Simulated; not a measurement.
C3H2N (SMILES C=[C-]C#N), charge -1, singlet, geometry from GFN2-xTB (a gas-phase anion, which may not be bound at this level); CCSD/6-31G.

A correct input:

Input for the program:
Input:
```yaml
crystal:
  periodic: [false, false, false]
  atoms:
    - {symbol: C, position_ang: [-0.12059477, -1.69585943, 0.00866156]}
    - {symbol: C, position_ang: [0.47895936, -0.51486817, 0.00668191]}
    - {symbol: C, position_ang: [-0.03651961, 0.73711114, -0.00446379]}
    - {symbol: H, position_ang: [-1.21576023, -1.89347303, 0.00117367]}
    - {symbol: H, position_ang: [0.46167312, -2.62351069, 0.01849443]}
    - {symbol: N, position_ang: [-0.16814039, 1.90838321, -0.01213517]}
basis:
  gaussian:
    orbitals: 6-31G
total_charge: -1
magnetization: {spin_polarized: false}
correlation: {method: ccsd}
```

It converges to -169.44414 Eh.

Edit:
```diff
 crystal:
-  periodic: [false, false, false]
+  periodic: [true, true, true]
   atoms:
```

What does the program do after this edit?

periodic was left true beside a Gaussian basis. The program stops before any SCF cycle: `Error: YAML parse error: error: line 2 column 3: crystal: missing field 'lattice' (a structure is typed as 'lattice' and 'atoms', a molecule's as 'atoms' in Å alone, or read from a run's directory, 'checkpoint')`.

Edit:
```diff
 crystal:
-  periodic: [false, false, false]
   atoms:
```

Predict the outcome of the edited job.

periodic was left out. The program stops before any SCF cycle: `Error: YAML parse error: error: line 2 column 3: crystal: missing field 'lattice' (a structure is typed as 'lattice' and 'atoms', a molecule's as 'atoms' in Å alone, or read from a run's directory, 'checkpoint')`.

Edit:
Input:
```diff
-    - {symbol: N, position_ang: [-0.16814039, 1.90838321, -0.01213517]}
+    - {symbol: N, position_ang: [-0.07600584, 1.08849276, -0.00676520]}
 basis:
```

Predict the outcome of the edited job.

Two atoms were placed far too close. The run ends without an error, but with the wrong result: -155.87417 Eh against -169.44414 Eh for the correct input (13.57 Eh).
